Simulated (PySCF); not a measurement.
**Basis-set dependence of SnAt at MP2**

PySCF, UHF reference; doublet, unpaired electrons π ↑; De to Sn + At without counterpoise correction. Frozen cores follow the default of each basis and core potential.

| basis | relativity | functions | Re (Å) | ωe (cm⁻¹) | De (eV) | frozen orbitals |
| --- | --- | --- | --- | --- | --- | --- |
| cc-pVDZ-PP | scalar-relativistic core potentials | 46 | 2.836 | 171 | 2.45 | 8 |
| def2-SVP | scalar-relativistic core potentials | 52 | 2.837 | 171 | 2.48 | 8 |
| def2-SVPD | scalar-relativistic core potentials | 67 | 2.846 | 167 | 2.54 | 8 |

(1) How does each smaller set differ from the one with most functions, def2-SVPD?

Correlated steps freeze 8 core orbitals. Correlated levels converge slowly with the basis: in double zeta they bind strong bonds too weakly, by up to about 1 eV, and carry superposition errors of some tenths. These are scalar-relativistic numbers at best; spin–orbit coupling would shift them, the dissociation energy most. The state was picked by a PBE0 search and need not be the measured ground state.

Results:

(1) cc-pVDZ-PP: -1.0 pm, +2.4 % in ωe, -0.09 eV in De; def2-SVP: -0.9 pm, +2.4 % in ωe, -0.06 eV in De. All at MP2; the set with most functions is neither the basis-set limit nor always the best.
